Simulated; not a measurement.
Results of a calculation; reference values are marked as such.
Pa V, 87 electrons, occupied as [Rn] 6f1 (not the ground configuration). Level of theory: scalar-relativistic Kohn-Sham, exchange-only LDA, spin-unpolarised, spherical densities, finite nucleus; Fermi nuclear charge, rms radius 5.6995 fm (a radial shooting solver on a logarithmic mesh with Libxc functionals).

X-ray form factor f0, the Fourier transform of the density (f0(0) = 87):

| sin(theta)/lambda (1/angstrom) | f0 (electrons) |
|---|---|
| 0.05 | 85.921 |
| 0.1 | 83.184 |
| 0.15 | 79.613 |
| 0.2 | 75.683 |
| 0.25 | 71.648 |
| 0.3 | 67.728 |
| 0.4 | 60.718 |
| 0.5 | 54.833 |
| 0.6 | 49.747 |
| 0.8 | 41.311 |
| 1 | 34.845 |
| 1.25 | 28.669 |
| 1.5 | 23.816 |
| 2 | 17.329 |

Cost: the run behind this needed 0.22 s of wall time on one thread of Arm Neoverse N1. The host was shared with other jobs, which can slow a run.
